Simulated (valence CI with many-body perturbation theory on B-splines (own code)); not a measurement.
## Hyperfine factors and g values of Ac⁸⁺

Calculated by relativistic CI+MBPT: three valence electrons over a frozen Dirac-Fock core [Xe] 4f14 5d10, a basis of 8 s, 8 p, 9 d, 9 f, 6 g, 3 h, 2 i functions for each j, with the one-electron correlation potential Σ1 (screened to all orders), the two-electron term Σ2, the three-electron term Σ3, Breit, model QED; selected single and double excitations, second order for the rest, scaled by the run's own slope (own B-spline code, finite nucleus).

No measured spectrum was set against this ion. As an estimate, levels hold to about 250 cm⁻¹ or 0.2 % of their energy and the worst to 1 %, as in measured heavy ions of charge 2 to 7; those with d or f electrons hold less well. Core correlation moves these levels by up to 16000 cm⁻¹, and in measured spectra 5 to 20 % of such shifts remained as error; rates that hang on mixing are uncertain with them. The list stops below the first excitations out of the core.

A/g_I is the dipole constant over the nuclear g factor μ/I (μ in nuclear magnetons, uniformly magnetised nucleus), B/Q the quadrupole constant per barn. Both hold the static response of the core; the bare values leave it out. Large factors of s and p1/2 electrons are usually good to 5 to 10 %; those of open d and f shells near neutrality can be off by tens of per cent, and small factors of p3/2, d and f electrons come from cancelling terms and can be off by a factor of two or in sign, in half-filled shells by more. B is blank for J = 1/2, where it vanishes, and for nearly pure S terms. Energies count from the lowest level.

Levels are named by their leading jj configuration (3d3/2^4 stands for four electrons in 3d with j = 3/2), which in mixed levels can hold well under half, so a name can repeat and another be missing. Letters in brackets count levels of one name in rising energy.

| Level | E (eV) | g | A/g_I (MHz) | A/g_I bare | B/Q (MHz/b) | B/Q bare |
| --- | --- | --- | --- | --- | --- | --- |
| (6s^2 6p1/2) J=1/2 | 0.000 | 0.665 | 57000 | 53200 |  |  |
| (6s^2 6p3/2) J=3/2 | 9.375 | 1.334 | 3630 | 2980 | 9480 | 8330 |
| (6s 6p1/2^2) J=1/2 | 17.369 | 2.349 | 183000 | 169000 |  |  |
| (5f5/2 6s^2) J=5/2 | 23.109 | 0.856 | 273 | 451 | 1230 | 762 |
| (5f7/2 6s^2) J=7/2 | 23.658 | 1.143 | 336 | 550 | 1500 | 838 |
| (6s 6p1/2 6p3/2) J=3/2 [a] | 24.431 | 1.679 | 45200 | 41400 | 8010 | 7030 |
| (6s 6p1/2 6p3/2) J=5/2 | 26.016 | 1.395 | 52900 | 48800 | 2570 | 2170 |
| (6s 6p1/2 6p3/2) J=3/2 [b] | 28.110 | 0.943 | -6010 | -5710 | 8880 | 7890 |
| (6s 6p1/2 6p3/2) J=1/2 | 28.924 | 1.155 | -54400 | -50900 |  |  |
| (6s 6p3/2^2) J=5/2 | 34.342 | 1.379 | 34600 | 31900 | 3320 | 2860 |
| (6s^2 6d3/2) J=3/2 | 35.183 | 0.841 | -2500 | -2520 | 114 | -206 |
| (6s^2 6d5/2) J=5/2 | 37.246 | 1.207 | 10900 | 10100 | 4070 | 3290 |
| (5f5/2 6s 6p1/2) J=5/2 | 38.209 | 0.690 | -14500 | -13300 | 1330 | 860 |
| (6s 6p3/2^2) J=1/2 | 38.609 | 1.836 | 198000 | 184000 |  |  |
| (6s 6p3/2^2) J=3/2 | 38.673 | 1.129 | -34400 | -32500 | -4200 | -3840 |
| (5f7/2 6s 6p1/2) J=7/2 [a] | 38.926 | 1.104 | 14700 | 13900 | -1290 | -1600 |
| (5f7/2 6s 6p1/2) J=7/2 [b] | 39.547 | 1.205 | 27600 | 25900 | -421 | -751 |
| (5f7/2 6s 6p1/2) J=5/2 [a] | 40.094 | 1.116 | -2950 | -2350 | 1710 | 1240 |
| (5f7/2 6s 6p1/2) J=9/2 | 40.194 | 1.216 | 26800 | 25100 | -4580 | -4590 |
| (5f5/2 6s 6p1/2) J=3/2 | 40.309 | 0.648 | -41600 | -38500 | -817 | -903 |
| (5f7/2 6s 6p1/2) J=7/2 [c] | 41.397 | 1.011 | 836 | 1010 | 2580 | 1870 |
| (5f7/2 6s 6p1/2) J=5/2 [b] | 41.400 | 0.988 | -2510 | -2170 | 594 | 198 |
| (6s^2 7s) J=1/2 | 44.901 | 1.999 | 69200 | 65200 |  |  |
| (6p1/2^2 6p3/2) J=3/2 | 46.066 | 1.323 | 2700 | 1950 | 8200 | 7160 |
| (5f5/2 6s 6p3/2) J=7/2 [a] | 47.549 | 1.168 | 19500 | 18200 | 1650 | 1330 |
| (5f7/2 6s 6p3/2) J=9/2 [a] | 47.671 | 1.254 | 19300 | 18000 | 4970 | 4100 |
| (5f5/2 6s 6p3/2) J=5/2 [a] | 47.850 | 1.109 | 9410 | 8740 | -2520 | -2230 |
| (5f7/2 6s 6p3/2) J=11/2 | 48.076 | 1.273 | 19300 | 18000 | 11000 | 9130 |
| (5f5/2 6s 6p3/2) J=3/2 [a] | 48.275 | 1.031 | 1830 | 1840 | -3880 | -3350 |
| (5f5/2 6s 6p3/2) J=1/2 | 48.529 | -0.003 | -69100 | -63400 |  |  |
| (5f7/2 6s 6p3/2) J=7/2 [a] | 48.697 | 1.190 | 20300 | 19000 | -2490 | -2420 |
| (5f7/2 6s 6p3/2) J=5/2 [a] | 49.158 | 1.052 | -12800 | -11700 | -4590 | -4220 |
| (5f5/2 6s 6p3/2) J=9/2 | 49.869 | 1.133 | 22300 | 20600 | 8530 | 7150 |
| (6s 6p1/2 6d3/2) J=3/2 [a] | 50.259 | 0.535 | -21500 | -20000 | 2070 | 1530 |
| (5f7/2 6s 6p3/2) J=3/2 | 50.787 | 0.805 | -41000 | -37500 | 2590 | 2100 |
| (6s 6p1/2 6d3/2) J=5/2 | 51.137 | 1.064 | 45500 | 42200 | -1650 | -1790 |
| (5f5/2 6s 6p3/2) J=5/2 [b] | 51.239 | 0.955 | 9970 | 9330 | -6140 | -5640 |
| (5f5/2 6s 6p3/2) J=7/2 [b] | 51.308 | 0.997 | -8700 | -7990 | 5040 | 4190 |
| (5f7/2 6s 6p3/2) J=7/2 [b] | 51.696 | 1.036 | -12400 | -11400 | -2970 | -3070 |
| (5f7/2 6s 6p3/2) J=9/2 [b] | 51.762 | 1.124 | -10300 | -9420 | 9730 | 8130 |

**Question.** Take the isotope of mass number 227, with I = 3/2, μ = 1.1 μN and Q = 1.74 b. What is the hyperfine structure of (6s 6p1/2 6p3/2) J=3/2 [b]?

**Answer.** From the table A = -4410 MHz, B = 15500 MHz. Shifts from the centre of gravity in MHz: F = 0: 35900, F = 1: 16000, F = 2: -8320, F = 3: -6050.

The calculation behind this needed 2.7 min of wall time on one thread of Intel Xeon at 2.3 GHz. The host was shared with other jobs, which can slow a run.
